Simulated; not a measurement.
Reaction (substitution at a C–C bond): `C/C(=C/F)CO` + `NBF` → `OCNBF` + `C/C=C\F`

Program: an electronic-structure code. Geometries: PBE0-D4/def2-TZVP. ΔE: electronic, gas phase. CCSD(T)/CBS adds triple-zeta CCSD(T) − MP2 to the extrapolated MP2 energy (def2 sets, frozen cores). This one scheme is used for every species. Double bonds are as drawn, so ΔE can hold a change between cis and trans. Functionals use def2-TZVPP. B3LYP here is the variant with VWN-RPA as its local correlation; programs differ in this. One conformer a species, not always the lowest.

```csv
level,ΔE (kJ/mol)
B3LYP,18.6
MP2/def2-QZVPP,28.0
```

(1) What does CCSD(T)/CBS give? (An estimate is asked.)

Largest T1 diagnostic among the species: 0.012.

Results:

(1) The calculation gave: +25.2 kJ/mol. The listed levels differ from it by -6.6, 2.8 kJ/mol.

The D4 term adds +3.9 kJ/mol with B3LYP and +2.3 kJ/mol with PBE0; it sums over pairs of atoms, weighted by their polarisabilities, and B3LYP, whose exchange is more repulsive, gets the larger term. In def2-TZVPP, CCSD(T) changes the Hartree–Fock value by +9.3 kJ/mol (the triples alone add +1.5 kJ/mol) and MP2 changes it by +12.4 kJ/mol.

CCSD(T)/CBS has its own doubt, a few kJ/mol and more with outer-core shells, so smaller differences from it don't rank the levels.

Wall times of runs on species here (6 to 13 atoms): PBE0-D4/def2-TZVPP single point (4 runs), 0.45 to 3.4 s each on 2 to 4 threads; CCSD(T)/def2-QZVPP single point, 2.8 min on 2 threads. The processor was Arm Neoverse V2 (where recorded). Some hosts were shared, so the times are rough. The program was a development build.
